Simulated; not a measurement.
`BrB1C=C1` + H–F → `FB1C=C1` + HBr at 600 K and 1 bar (ligand exchange at a B–Br bond).

Isolated molecules relaxed with PBE0-D4/def2-TZVP; ΔE leaves out vibrations. CCSD(T)/CBS adds triple-zeta CCSD(T) − MP2 to the extrapolated MP2 energy (def2 sets, frozen cores). This one scheme is used for every species. For Br outer-core shells are correlated without core-valence functions, which leaves a few kJ/mol of doubt a bond. Scalar relativity is left out up to krypton.

```json
{"species": "`BrB1C=C1`", "CCSD(T)/CBS energy (Eh)": "-2675.39517", "H − E (kJ/mol)": "128.6", "S (J/(mol·K))": "338.8"}
{"species": "H–F", "CCSD(T)/CBS energy (Eh)": "-100.39570", "H − E (kJ/mol)": "42.3", "S (J/(mol·K))": "194.0"}
{"species": "`FB1C=C1`", "CCSD(T)/CBS energy (Eh)": "-201.88306", "H − E (kJ/mol)": "131.2", "S (J/(mol·K))": "311.7"}
{"species": "HBr", "CCSD(T)/CBS energy (Eh)": "-2573.91920", "H − E (kJ/mol)": "33.5", "S (J/(mol·K))": "219.1"}
```

H − E and S are ideal-gas, rigid-rotor, harmonic terms from PBE0-D4/def2-TZVP. 1 Eh = 2625.50 kJ/mol, R = 8.31446 J/(mol·K).

Problem. By hand: ΔE, ΔH, ΔS and ΔG.

Solution. ΔE = (-201.88306) + (-2573.91920) − (-2675.39517) − (-100.39570) = -0.01139 Eh = -29.9 kJ/mol. Δ(H − E) = 131.2 + 33.5 − 128.6 − 42.3 = -6.2, so ΔH = -36.1 kJ/mol. ΔS = 311.7 + 219.1 − 338.8 − 194.0 = -2.0 J/(mol·K). ΔG = -36.1 − 600 × (-2.0)/1000 = -34.9 kJ/mol.

Problem. By hand: the equilibrium constant, and the temperature at which ΔG would vanish if ΔH and ΔS stayed fixed.

Solution. log₁₀ K = −ΔG/(RT ln 10) = 3.0. ΔG = 0 at ΔH/ΔS = 18050 K, far beyond where these terms or the molecules hold.

The number of gas molecules stays the same, so ΔS is small and ΔH decides. A doubt of 5 kJ/mol in ΔE shifts log₁₀ K by 0.4 here. These are equilibria of isolated gas molecules and say nothing of rates. Largest T1 diagnostic: 0.012 (customary marks: 0.02 for closed shells, 0.045 for open ones).

Wall-clock times of runs on species here (2 to 6 atoms): PBE0-D4/def2-TZVP relaxation (4 runs), 0.76 to 16 s each; PBE0-D4/def2-TZVP vibrational analysis (4 runs), 1.2 to 82 s each. They ran on 2 threads of various AMD EPYC and Arm Neoverse processors (where recorded). Some hosts were shared with other jobs. The program was a development build.
